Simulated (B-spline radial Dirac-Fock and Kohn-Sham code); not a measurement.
Compton profile of Fm⁵⁴⁺

System: fermium as Fm⁵⁴⁺ in the configuration [Kr] 4d10.

Calculated with a radial finite-basis atomic code, using the impulse approximation on Dirac-Fock orbitals of the configuration average with a finite nucleus. pz is in atomic units of momentum; subshell profiles are per electron, for a selection of subshells; open shells are spread over both j values by their weights.

```csv
pz,J total,J 3p1/2,J 3d3/2,J 3d5/2,J 4d5/2
0,1.656,0.0295,0.0215,0.0223,0.0465
0.65,1.652,0.0295,0.0215,0.0223,0.0465
0.95,1.648,0.0295,0.0215,0.0223,0.0465
1.4,1.637,0.0295,0.0215,0.0223,0.0465
2,1.616,0.0295,0.0215,0.0223,0.0465
2.9,1.570,0.0294,0.0215,0.0223,0.0464
4.3,1.460,0.0292,0.0215,0.0223,0.0454
6.2,1.250,0.0282,0.0214,0.0223,0.0405
9.1,0.8911,0.0251,0.0210,0.0217,0.0250
13,0.5614,0.0180,0.0190,0.0195,0.00753
19,0.3336,0.00754,0.0133,0.0131,0.00272
28,0.1661,0.00158,0.00548,0.00502,0.00192
41,0.06714,0.00107,0.00117,0.000961,0.000443
59,0.02509,0.000684,0.000150,0.000108,5.03e-05
86,0.008986,0.000215,1.20e-05,7.03e-06,3.19e-06
130,0.002839,4.01e-05,< 1e-6,< 1e-6,< 1e-6
```

J(0) = 1.656. The 4d5/2 subshell gives the largest part, 17 %.

Mean momentum ⟨p⟩ by subshell (a.u.): 1s1/2 132, 2s1/2 46.8, 2p1/2 60.3, 2p3/2 45.6, 3s1/2 23.0, 3p1/2 27.3, 3p3/2 23.0, 3d3/2 27.6, 3d5/2 26.4, 4s1/2 13.5, 4p1/2 15.2, 4p3/2 13.6, 4d3/2 15.4, 4d5/2 14.9.
